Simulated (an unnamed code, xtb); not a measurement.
One start relaxed at several levels (xtb for GFN2-xTB, else the unnamed code in def2-TZVP with def2 ECPs; the unnamed code runs unrestricted): [W(O)2F2]+ (intended: bonds W1–O2, W1–O3, W1–F4, W1–F5), positions of W1 and O3 exchanged.

```xyz
5

W      0.5180     1.4747     0.7674
O     -0.0144     0.2542    -1.7226
O      0.0249     0.0857    -0.0473
F     -1.6065    -0.4749     0.5764
F      1.0781    -1.3397     0.4262
```
Charge +1, spin multiplicity 2.

The start has about Cs symmetry, which a relaxation tends to keep; saddle points are then followed down their imaginary modes, and whether a run stops on one can hang on numerical noise. Bonds are judged by distance (1.2 times the sum of covalent radii, 1.32 for bridging hydrogen, 1.5 where pieces are held stiffly; atoms across a flat four-ring of two O, N, S or halogen bridges, and doubly bridged s-block atoms, are not joined).

The multiplicity alone is fixed; the levels may sit in different spatial states.

```tsv
level	first stationary point	lowering from it (kcal/mol)	final structure	point group	F–W bonds (Å)	O–W bonds (Å)	lowest mode (cm⁻¹)	rough cost (core-s, shared machine)
GFN2-xTB	first-order saddle, 133i cm⁻¹	7.9	formed O–O (bonds: 2 F–W, 1 O–O, 2 O–W)	Cs	1.847 to 1.848	1.816	106	-
PBE	minimum	0.0	same bonds	C2v	1.819	1.750	184	600
PBE0	minimum	0.0	same bonds	C2v	___	___	96	4000
```

Task: Estimate the withheld PBE0 entries.

Result: 
- PBE0, F–W bonds (Å): 1.800
- PBE0, O–W bonds (Å): 1.730 to 1.731

Spin–orbit coupling is left out, which matters for heavy atoms. The multiplicity was held at 2; other spin states were not compared, and one may lie lower.
GFN2-xTB: Another start of this set ends 20.1 kcal/mol lower at this level (the intended structure, bonds W1–O2, W1–O3, W1–F4, W1–F5; C2v).
GFN2-xTB: This xTB method has no spin polarisation; the multiplicity only sets the occupations.
PBE: At the end point <S²> = 0.77.
PBE0: At the end point <S²> = 0.82.
